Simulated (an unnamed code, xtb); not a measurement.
**Two structures of CH6FSi2+**

Structure I is `C[Si+](F)[SiH3]`, a singlet and structure II is a singlet given by its coordinates. Both are isolated ions in the gas phase, relaxed with B3LYP-D3(BJ)/def2-SVP.

I (Å):

```xyz
10

C     0.9755    1.0951    0.8263
F     1.5396   -1.1776   -0.8108
Si    0.5392   -0.5977    0.2895
Si   -1.1725   -2.1361    0.9046
H     1.4626    1.6555    0.0108
H     0.0940    1.6379    1.2043
H     1.7037    1.0093    1.6585
H    -1.9043   -1.4583    1.9993
H    -0.4039   -3.3395    1.3051
H    -1.9353   -2.2857   -0.3595
```

II (Å):

```xyz
10

C    -0.5565    0.2158    1.1275
F    -0.0881   -0.3286   -1.7042
Si    0.5842    0.0482   -0.3093
Si   -0.0346   -1.5488    1.5606
H    -0.2736    0.9818    1.8656
H    -1.6189    0.3183    0.8561
H     1.9254    0.6384   -0.4108
H    -0.9449   -2.6402    1.1663
H     0.9294   -1.7410    2.6609
H     1.0072   -1.5289    0.2610
```

Close contacts (Å): C1–Si3 1.84, C1–Si4 1.89, F2–Si3 1.59, Si3–Si4 2.54, C1–H5 1.10, C1–H6 1.10, Si3–H7 1.47, Si3–H10 1.73, Si4–H8 1.47, Si4–H9 1.48, Si4–H10 1.67.

Q: Estimate which is lower in electronic energy at CCSD(T)/def2-SVP + ΔMP2/def2-TZVPP, and by roughly how much.

A: Not settled: CCSD(T)/def2-SVP + ΔMP2/def2-TZVPP gives E(II) − E(I) = −1.93 kcal/mol, but this leans on the basis-set step: CCSD(T) alone gives −0.65 kcal/mol.

The same difference at several levels:

```json
{"level": "B3LYP-D3(BJ)/def2-SVP", "geometry": "B3LYP-D3(BJ)/def2-SVP", "E(II) − E(I) (kcal/mol)": "+1.76", "departure from the last row (kcal/mol)": "+3.69", "job, with rough time for the two": "optimisation, 76 s"}
{"level": "HF/def2-SVP", "geometry": "B3LYP-D3(BJ)/def2-SVP", "E(II) − E(I) (kcal/mol)": "+2.04", "departure from the last row (kcal/mol)": "+3.97", "job, with rough time for the two": "part of the CCSD(T) run"}
{"level": "MP2/def2-SVP", "geometry": "B3LYP-D3(BJ)/def2-SVP", "E(II) − E(I) (kcal/mol)": "−2.26", "departure from the last row (kcal/mol)": "−0.33", "job, with rough time for the two": "part of the CCSD(T) run"}
{"level": "CCSD(T)/def2-SVP", "geometry": "B3LYP-D3(BJ)/def2-SVP", "E(II) − E(I) (kcal/mol)": "−0.65", "departure from the last row (kcal/mol)": "+1.28", "job, with rough time for the two": "single point"}
{"level": "CCSD(T)/def2-SVP + ΔMP2/def2-TZVPP", "geometry": "B3LYP-D3(BJ)/def2-SVP", "E(II) − E(I) (kcal/mol)": "−1.93", "departure from the last row (kcal/mol)": "", "job, with rough time for the two": "single point, 17 s"}
```

B3LYP-D3(BJ)/def2-SVP, HF/def2-SVP put the two in the other order. The largest departure from CCSD(T)/def2-SVP + ΔMP2/def2-TZVPP is that of HF/def2-SVP, 3.97 kcal/mol. Levels run at GFN2-xTB geometries aren't shown. The last row adds to CCSD(T) the change of the MP2 difference between the two basis sets, here −1.28 kcal/mol.

With harmonic frequencies from B3LYP-D3(BJ)/def2-SVP (ideal gas, rigid rotor, one conformer each, 298.15 K, 1 atm): on the last row, ΔE + ΔZPE = −1.74 kcal/mol. A mode under 50 cm⁻¹ makes harmonic enthalpies and free energies unreliable, so none is given.

The correlated steps freeze 12 core orbitals. Programs: unnamed code; the last row on 2 threads of Arm Neoverse V2 on a shared host.
